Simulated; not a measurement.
Cost and result for the atomization energy of CH₃F₂OSi (`[CH2][Si](O)(F)F`) radical (8 atoms, 7 bonds).

Charge 0, multiplicity 2. The structure was optimised at the PBE0-D4/def2-TZVP level. It is one conformer, not always the lowest. Program: an electronic-structure code. All runs use 4 threads of an Arm Neoverse V2 on a shared host. Times are those of one run each, without the atoms' runs, and a repeat can differ threefold. Electronic energies, without spin–orbit coupling; frozen cores. CCSD(T)/CBS adds CCSD(T) − MP2 in def2-TZVPP to the MP2 limit, and its time is that of the two runs behind it. T1 = 0.012; ⟨S²⟩ of the reference is 0.76. HSE06 is the plane-wave form, built on full-range PBE exchange.

CCSD(T)/CBS is a level of theory with its own doubt, some kJ/mol a heavy atom from the limit and from the frozen cores, so smaller differences don't rank the functionals.

```json
{"level": "LDA (SPW92)/def2-TZVPP", "functions": "208", "wall time": "1.1 s", "atomization (kcal/mol)": "902.0", "difference from CCSD(T)/CBS": "108.8", "per bond": "15.5"}
{"level": "revPBE-D4/def2-TZVPP", "functions": "208", "wall time": "2.1 s", "atomization (kcal/mol)": "776.7", "difference from CCSD(T)/CBS": "-16.5", "per bond": "-2.4"}
{"level": "PBE-D4/def2-TZVPP (with forces)", "functions": "208", "wall time": "2.4 s", "atomization (kcal/mol)": "799.7", "difference from CCSD(T)/CBS": "6.5", "per bond": "0.9"}
{"level": "PBE0-D4/def2-TZVPP", "functions": "208", "wall time": "3.2 s", "atomization (kcal/mol)": "782.8", "difference from CCSD(T)/CBS": "-10.4", "per bond": "-1.5"}
{"level": "HSE06-D4/def2-TZVPP", "functions": "208", "wall time": "3.4 s", "atomization (kcal/mol)": "783.3", "difference from CCSD(T)/CBS": "-9.9", "per bond": "-1.4"}
{"level": "B2PLYP/def2-TZVPP", "functions": "208", "wall time": "4.9 s", "atomization (kcal/mol)": "781.7", "difference from CCSD(T)/CBS": "-11.5", "per bond": "-1.7"}
{"level": "r2SCAN-D4/def2-TZVPP (with forces)", "functions": "208", "wall time": "5.5 s", "atomization (kcal/mol)": "794.6", "difference from CCSD(T)/CBS": "1.4", "per bond": "0.2"}
{"level": "ωB97X-V/def2-TZVPP", "functions": "208", "wall time": "7.5 s", "atomization (kcal/mol)": "789.2", "difference from CCSD(T)/CBS": "-4.0", "per bond": "-0.6"}
{"level": "B97M-V/def2-TZVPP", "functions": "208", "wall time": "9 s", "atomization (kcal/mol)": "790.1", "difference from CCSD(T)/CBS": "-3.1", "per bond": "-0.5"}
{"level": "CCSD(T)/def2-SVP", "functions": "89", "wall time": "9 s", "atomization (kcal/mol)": "727.3", "difference from CCSD(T)/CBS": "-65.9", "per bond": "-9.4"}
{"level": "MP2/def2-QZVPP", "functions": "388", "wall time": "16 s", "atomization (kcal/mol)": "809.7", "difference from CCSD(T)/CBS": "16.5", "per bond": "2.3"}
{"level": "CCSD(T)/def2-TZVPP", "functions": "208", "wall time": "5 min", "atomization (kcal/mol)": "769.6", "difference from CCSD(T)/CBS": "-23.6", "per bond": "-3.4"}
{"level": "CCSD(T)/CBS(def2)", "functions": "–", "wall time": "5.3 min", "atomization (kcal/mol)": "793.2", "difference from CCSD(T)/CBS": "0.0", "per bond": "0.0"}
```

The D4 term adds +5.7 kcal/mol with B3LYP and +2.9 kcal/mol with PBE0; it sums over pairs of atoms, weighted by their polarisabilities, and B3LYP, whose exchange is more repulsive, gets the larger term. From r2SCAN to r2SCAN0 (25 % exact exchange), in def2-TZVPP and without D4, the atomization energy moves by −16.9 kcal/mol: exact exchange takes away binding that semilocal exchange gives to molecules. In def2-TZVPP, CCSD(T) changes the Hartree–Fock value by +180.6 kcal/mol (the triples alone add +10.6 kcal/mol) and MP2 changes it by +206.2 kcal/mol; breaking electron pairs costs correlation energy, which Hartree–Fock lacks.

B3LYP here is the variant with VWN-RPA as its local correlation; programs differ in this.
